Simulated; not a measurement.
Input (HF/cc-pVQZ):

Input:
```yaml
crystal:
  periodic: [false, false, false]
  atoms:
    - {symbol: C, position_ang: [3.71639319, -0.18083908, 0.22940630]}
    - {symbol: C, position_ang: [2.35372750, -0.76725058, 0.19243264]}
    - {symbol: C, position_ang: [1.24729237, 0.25365020, -0.08098737]}
    - {symbol: C, position_ang: [-0.14945728, -0.35899558, -0.08199050]}
    - {symbol: C, position_ang: [-1.25480399, 0.66871786, -0.35037616]}
    - {symbol: C, position_ang: [-2.61931056, 0.05519518, -0.39513685]}
    - {symbol: C, position_ang: [-3.61989091, 0.35042736, 0.42459188]}
    - {symbol: H, position_ang: [3.86414228, 0.85588384, 0.50233549]}
    - {symbol: H, position_ang: [4.59419834, -0.80004221, 0.10624809]}
    - {symbol: H, position_ang: [2.31129759, -1.56746334, -0.55620643]}
    - {symbol: H, position_ang: [2.13448154, -1.26923957, 1.15024740]}
    - {symbol: H, position_ang: [1.43587863, 0.73805738, -1.04427544]}
    - {symbol: H, position_ang: [1.29736621, 1.04507002, 0.67461778]}
    - {symbol: H, position_ang: [-0.34050276, -0.84452452, 0.88011509]}
    - {symbol: H, position_ang: [-0.20022836, -1.14957291, -0.83850828]}
    - {symbol: H, position_ang: [-1.22680251, 1.44878055, 0.41576707]}
    - {symbol: H, position_ang: [-1.04747521, 1.16076031, -1.30818474]}
    - {symbol: H, position_ang: [-2.77215114, -0.70246518, -1.16067686]}
    - {symbol: H, position_ang: [-3.51094290, 1.09700288, 1.20369912]}
    - {symbol: H, position_ang: [-4.58296345, -0.13767928, 0.34718182]}
basis:
  gaussian:
    orbitals: cc-pVQZ
hamiltonian:
  xc: hf
magnetization: {spin_polarized: true, initial_magnetization: 1}
```

Output:

```
Functional definition: HF
integrals: 1.82 GiB planned
2457 factors; their error is unknown
8.93 GiB of device memory are held for the factors and their scratch space
mean field: 11.64 GiB planned
mean field evaluation 1: about -7414.4174 eV, gradient 3.1e1 eV
mean field evaluation 2: about -7419.5342 eV, gradient 1.1e1 eV
mean field evaluation 4: about -7420.3330 eV, gradient 8.1e-1 eV
mean field evaluation 8: about -7420.3420 eV, gradient 7.8e-2 eV
mean field evaluation 16: about -7420.3407 eV, gradient 1.8e-5 eV
mean field evaluation 32: about -7417.8023 eV, gradient 9.3e0 eV
mean field evaluation 64: about -7411.9866 eV, gradient 1.1e1 eV
mean field -7420.34065451 eV, -272.6924893655 hartree, gradient 9.0e-6 eV, S^2 0.763383; 0 other end points of the search recorded, 0 dependent functions left out
reference -7420.34065451 eV, -272.6924893655 hartree; 28, 27 occupied and 747, 748 virtual orbitals, 2457 factors
Total energy: -7420.34065451 eV, -272.6924893655 hartree
```

It need not be the lowest isomer of its formula.
